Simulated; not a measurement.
Species: Cf LVII. Configuration: [Kr] 4d6.

All-electron calculation, Dirac Kohn-Sham, exchange-only PBE, spin-unpolarised, spherical densities, finite nucleus; open shells fill j = l - 1/2 first; Fermi nuclear charge, rms radius 5.84 fm (estimated from 0.836 A^(1/3) + 0.57 fm). Program: a radial shooting solver on a logarithmic mesh with Libxc functionals.

Energy parts (hartree):
| part | energy |
|---|---|
| total | -30693.8885 |
| kinetic | 39578.5382 |
| electron-nucleus | -75811.1934 |
| Hartree | 5949.0982 |
| exchange | -410.3315 |

Orbitals (lengths in bohr, moments of r in powers of bohr; r(max) is where P^2 peaks; r(90%) holds 90 % of the orbital's charge):
| orbital | occ. | eigenvalue (hartree) | r(90%) | r(max) | small-component weight |
|---|---|---|---|---|---|
| 1s1/2 | 2 | -5076.605 | 0.0231 | 0.007213 | 1.48e-01 |
| 2s1/2 | 2 | -1061.590 | 0.0814 | 0.04397 | 3.53e-02 |
| 2p1/2 | 2 | -1031.066 | 0.0700 | 0.03075 | 3.56e-02 |
| 2p3/2 | 4 | -837.4341 | 0.0847 | 0.04049 | 2.92e-02 |
| 3s1/2 | 2 | -353.0493 | 0.196 | 0.1241 | 1.25e-02 |
| 3p1/2 | 2 | -339.1767 | 0.188 | 0.1143 | 1.24e-02 |
| 3p3/2 | 4 | -292.7516 | 0.213 | 0.1330 | 1.06e-02 |
| 3d3/2 | 4 | -271.3134 | 0.190 | 0.1017 | 1.05e-02 |
| 3d5/2 | 6 | -262.1934 | 0.197 | 0.1066 | 1.00e-02 |
| 4s1/2 | 2 | -161.3015 | 0.382 | 0.2651 | 5.42e-03 |
| 4p1/2 | 2 | -155.0106 | 0.380 | 0.2592 | 5.34e-03 |
| 4p3/2 | 4 | -139.8444 | 0.418 | 0.2895 | 4.74e-03 |
| 4d3/2 | 4 | -130.2653 | 0.408 | 0.2725 | 4.55e-03 |
| 4d5/2 | 2 | -127.2765 | 0.418 | 0.2804 | 4.41e-03 |

The highest occupied level is 4d5/2 at -3463.4 eV. The electron density at the nucleus is 1.027e+07 e/bohr^3.

Time and hardware: the run behind this took 0.1 s on one thread (processor not recorded).
